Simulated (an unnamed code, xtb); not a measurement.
**Group exchange: C2H6O + CH6S2Si → CH6OSi + C2H6S2**

Species: C2H6O (dimethyl ether) `COC`, singlet; CH6S2Si `CSS[SiH3]`, singlet; CH6OSi `CO[SiH3]`, singlet; C2H6S2 (dimethyl disulfide) `CSSC`, singlet. The partners trade CH3 for SiH3: O–CH3 and S–SiH3 bonds give way to O–SiH3 and S–CH3.

Shapes, held fixed at every level: PBE0-D4/def2-TZVP. Flexible molecules stand in one conformer, not always the lowest. Programs: unnamed code, xtb 6.7.1. The zero-point and thermal change to 298 K, harmonic and unscaled (PBE0-D4/def2-TZVP), is -1.9 kJ/mol.

Task: Estimate ΔH(298 K) of this reaction.

Result: The highest level, CCSD(T)/CBS estimate, gives ΔH(298 K) = -72.2 kJ/mol; the levels span -78.9 to +74.7. They disagree on the sign: 1 of 9 are positive. GFN0-xTB strays far from the other rows. The column of differences is taken from that level and isn't an error. No measured value is set beside it here. The CBS estimate extrapolates MP2 from def2-TZVPP and def2-QZVPP and adds CCSD(T) − MP2 in the triple-zeta set, cores frozen. Core time is wall time times threads, on shared x86 and Arm servers, and rough.

```tsv
level	kind	ΔH(298 K) (kJ/mol)	less CCSD(T)/CBS estimate	core time (sum over the molecules)
GFN0-xTB	semi-empirical	+74.7	+146.9	–
HF/def2-TZVPP	Hartree–Fock	-78.9	-6.7	–
SPW92/def2-TZVPP	LDA	-59.2	+13.0	17 s
BHLYP-D4/def2-TZVPP	global hybrid	-72.6	-0.4	41 s
r2SCAN0-D4/def2-TZVPP	global hybrid	-69.6	+2.6	60 s
wB97M-V/def2-TZVPP	range-separated hybrid	-70.4	+1.8	2.2 min
CCSD/def2-SVP	coupled cluster or CI	-52.5	+19.7	–
CCSD(T)/def2-TZVPP	coupled cluster or CI	-70.1	+2.1	14 min
CCSD(T)/CBS estimate	coupled cluster or CI	-72.2	0.0	19 min
```

Run times: 50 of the runs behind this, on 1 to 4 threads of various AMD EPYC, Arm Neoverse and Intel Xeon processors (where recorded). Of these: PBE0-D4/def2-TZVP vibrational analysis in the unnamed code (4 runs, 9 to 10 atoms), 36 s to 9.3 min each on 2 to 4 threads. The times give a sense of scale. Some hosts were shared, so the times are rough. The unnamed code was a development build.
